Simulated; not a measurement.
Reaction (redistribution): `C[SiH](Cl)[SiH2]F` + `F[C]1=[C](F)[GeH2]1` → `C[SiH](F)[SiH2]F` + `F[C]1=[C](Cl)[GeH2]1`

Program: an electronic-structure code. Geometries: PBE0-D4/def2-TZVP. ΔE: electronic, gas phase. CBS: MP2 limit from def2 TZ/QZ plus the TZ coupled-cluster correction, frozen cores. Functionals use def2-TZVPP. For Ge outer-core shells are correlated without core-valence functions, which leaves a few kJ/mol of doubt a bond. Scalar relativity is left out up to krypton. One conformer a species, not always the lowest.

| level | ΔE (kJ/mol) |
| --- | --- |
| PBE-D4 | -56.4 |
| CCSD(T)/def2-TZVPP | -68.2 |
| SCS-MP2/def2-QZVPP | -76.1 |
| HF/CBS(def2) | -66.7 |

(1) What does CCSD(T)/CBS give? (An estimate is asked.)

Largest T1 diagnostic among the species: 0.014.

Answers

(1) The program gave: -70.1 kJ/mol. The listed levels differ from it by 13.7, 1.9, -6.0, 3.4 kJ/mol.

In def2-TZVPP, CCSD(T) changes the Hartree–Fock value by −3.2 kJ/mol (the triples alone add −0.0 kJ/mol) and MP2 changes it by −10.8 kJ/mol.

CCSD(T)/CBS has its own doubt, a few kJ/mol and more with outer-core shells, so smaller differences from it don't rank the levels.

Wall times of runs on species here (7 to 11 atoms): PBE-D4/def2-TZVPP single point (4 runs), 1.6 to 3.4 s each; PBE0-D4/def2-TZVP vibrational analysis (3 runs), 88 s to 3.8 min each. They ran on 4 threads of Arm Neoverse V1 or Arm Neoverse V2. The hosts were shared with other jobs. The program was a development build.
